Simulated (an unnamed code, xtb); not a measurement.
**CH5ISn2: which of two structures lies lower**

Structure a: a singlet given by its coordinates. Structure b: `[CH3][SnH2][Sn][I]`, a singlet. Both are isolated molecules in the gas phase, relaxed with PBE-D3(BJ)/def2-SVP; the shapes shown needn't be the lowest conformers.

a (Å):

```json
{"atom": "C", "x (Å)": "1.0492", "y (Å)": "-0.6807", "z (Å)": "1.6078"}
{"atom": "I", "x (Å)": "-2.1232", "y (Å)": "1.4305", "z (Å)": "1.2236"}
{"atom": "Sn", "x (Å)": "-1.0824", "y (Å)": "-1.2991", "z (Å)": "1.7932"}
{"atom": "Sn", "x (Å)": "-1.7441", "y (Å)": "0.0504", "z (Å)": "-1.3646"}
{"atom": "H", "x (Å)": "-1.3844", "y (Å)": "-1.4606", "z (Å)": "-0.1695"}
{"atom": "H", "x (Å)": "1.6502", "y (Å)": "-1.5551", "z (Å)": "1.2809"}
{"atom": "H", "x (Å)": "1.4181", "y (Å)": "-0.3533", "z (Å)": "2.6013"}
{"atom": "H", "x (Å)": "1.1776", "y (Å)": "0.1387", "z (Å)": "0.8755"}
{"atom": "H", "x (Å)": "0.0083", "y (Å)": "0.4607", "z (Å)": "-1.3097"}
```

Close contacts (Å): C1–Sn3 2.23, I2–Sn3 2.98, I2–Sn4 2.96, Sn3–Sn4 3.50, C1–H6 1.11, C1–H7 1.11, C1–H8 1.11, Sn3–H5 1.99, Sn4–H5 1.96, Sn4–H9 1.80.

b (Å):

```xyz
9

C     1.0122   -0.0377    1.4578
I     1.3467   -0.7270   -2.6897
Sn    0.4605   -2.1134    1.0633
Sn   -0.4376   -2.5970   -1.6680
H     1.6496    0.3263    0.6298
H     1.5669    0.0222    2.4135
H     0.0998    0.5850    1.5199
H    -0.6941   -2.6116    2.2749
H     1.8781   -3.0924    1.3505
```

Quicker runs give these differences E(b) − E(a): GFN2-xTB +20.0 kcal/mol; HF/STO-3G −50.9 kcal/mol (at GFN2-xTB geometries); r2SCAN-D4/def2-SVP +0.8 kcal/mol (at GFN2-xTB geometries).

**Question.** Estimate which is lower in electronic energy at CCSD(T)/def2-SVP + ΔMP2/def2-TZVPP, and by roughly how much.

**Answer.** Not settled: CCSD(T)/def2-SVP + ΔMP2/def2-TZVPP gives E(b) − E(a) = +4.0 kcal/mol, but this leans on the basis-set step: CCSD(T) alone gives −1.0 kcal/mol.

Level by level:

```json
{"level": "GFN2-xTB", "geometry": "GFN2-xTB", "E(b) − E(a) (kcal/mol)": "+20.0", "departure from the last row (kcal/mol)": "+16.0", "job, with rough time for the two": "optimisation"}
{"level": "HF/STO-3G", "geometry": "GFN2-xTB", "E(b) − E(a) (kcal/mol)": "−50.9", "departure from the last row (kcal/mol)": "−54.9", "job, with rough time for the two": "single point, 5 s"}
{"level": "r2SCAN-D4/def2-SVP", "geometry": "GFN2-xTB", "E(b) − E(a) (kcal/mol)": "+0.8", "departure from the last row (kcal/mol)": "−3.2", "job, with rough time for the two": "single point, 6.6 s"}
{"level": "PBE-D3(BJ)/def2-SVP", "geometry": "PBE-D3(BJ)/def2-SVP", "E(b) − E(a) (kcal/mol)": "+5.2", "departure from the last row (kcal/mol)": "+1.2", "job, with rough time for the two": "optimisation, 72 s"}
{"level": "HF/def2-SVP", "geometry": "PBE-D3(BJ)/def2-SVP", "E(b) − E(a) (kcal/mol)": "−5.9", "departure from the last row (kcal/mol)": "−9.9", "job, with rough time for the two": "part of the CCSD(T) run"}
{"level": "MP2/def2-SVP", "geometry": "PBE-D3(BJ)/def2-SVP", "E(b) − E(a) (kcal/mol)": "−1.4", "departure from the last row (kcal/mol)": "−5.5", "job, with rough time for the two": "part of the CCSD(T) run"}
{"level": "CCSD(T)/def2-SVP", "geometry": "PBE-D3(BJ)/def2-SVP", "E(b) − E(a) (kcal/mol)": "−1.0", "departure from the last row (kcal/mol)": "−5.1", "job, with rough time for the two": "single point"}
{"level": "CCSD(T)/def2-SVP + ΔMP2/def2-TZVPP", "geometry": "PBE-D3(BJ)/def2-SVP", "E(b) − E(a) (kcal/mol)": "+4.0", "departure from the last row (kcal/mol)": "", "job, with rough time for the two": "single point, 2 min"}
```

HF/STO-3G, HF/def2-SVP, MP2/def2-SVP, CCSD(T)/def2-SVP put the two in the other order. The largest departure from CCSD(T)/def2-SVP + ΔMP2/def2-TZVPP is that of HF/STO-3G, 54.9 kcal/mol. The last row adds to CCSD(T) the change of the MP2 difference between the two basis sets, here +5.1 kcal/mol, a large step that makes the value less sure.

With harmonic frequencies from PBE-D3(BJ)/def2-SVP (ideal gas, rigid rotor, one conformer each, 298.15 K, 1 atm): on the last row, ΔE + ΔZPE = +4.6 kcal/mol. A mode under 50 cm⁻¹ makes harmonic enthalpies and free energies unreliable, so none is given.

The correlated steps freeze 13 core orbitals; the filled d shell of I and Sn is correlated, in a basis made for valence electrons. Atoms past krypton carry core potentials in the def2 sets, other sets are all-electron and non-relativistic, and no spin–orbit term is included. Programs: unnamed code, xtb 6.7.1; the last row on 2 threads of Arm Neoverse V1 on a shared host.
